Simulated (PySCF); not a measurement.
## Shifts of the heteroatoms

Geometry:
```csv
atom,x (Å),y (Å),z (Å)
O1,-0.398,1.473,-0.625
C2,-0.078,0.434,0.234
C3,-1.012,-0.783,0.039
F4,-0.907,-1.653,1.043
F5,-2.285,-0.352,0.026
F6,-0.808,-1.438,-1.096
C7,1.388,0.053,-0.052
F8,1.751,-1.024,0.653
F9,1.610,-0.211,-1.332
F10,2.202,1.045,0.306
H11,-1.323,1.739,-0.524
H12,-0.138,0.718,1.300
```

- structure optimised with GFN2-xTB
- GIAO PBE0/pcSseg-1 shieldings
- code: PySCF 2.14.0 with density-fitted response routines
- no relativistic terms, one conformer, fast rotation and ring inversion assumed for equivalent nuclei, gas phase

(1) Predict the 19F NMR data.

(2) Where does 17O resonate?

## Answers

(1) 
```tsv
atoms	environment	σ (ppm)	δ (ppm)
F4/F5/F6/F8/F9/F10	fluorine of a CF3 group	261.7	-75.5
```

Shieldings were converted by a linear fit to measured shifts: 19F (scatter 6.0 ppm rms, 7.0 ppm with the 5 outliers that the fit left out vs CFCl3, solution or neat liquid, with a term for F on sp3 carbon). Occasional misses reach two or three times the rms, and more in compound classes unlike the fitted ones.

On a 500 MHz spectrometer 19F resonates near 470.5 MHz, so 1 ppm is 470.5 Hz.

(2) 
```
atoms     environment  σ (ppm)  δ (ppm)
   O1  alcohol oxygen    308.6    -14.4
```

Shieldings were converted by a linear fit to measured shifts: 17O: δ = 266.70 − 0.911σ (rms 10.7 ppm, 155 shifts, 12.2 ppm with the 3 outliers that the fit left out vs liquid water, solution or neat liquid). Occasional misses reach two or three times the rms, and more in compound classes unlike the fitted ones.

On a 400 MHz spectrometer 17O resonates near 54.2 MHz, so 1 ppm is 54.2 Hz.

The PBE0/pcSseg-1 NMR shielding run behind this (12 atoms in its input) took 21 s of wall time on one thread (processor not recorded).
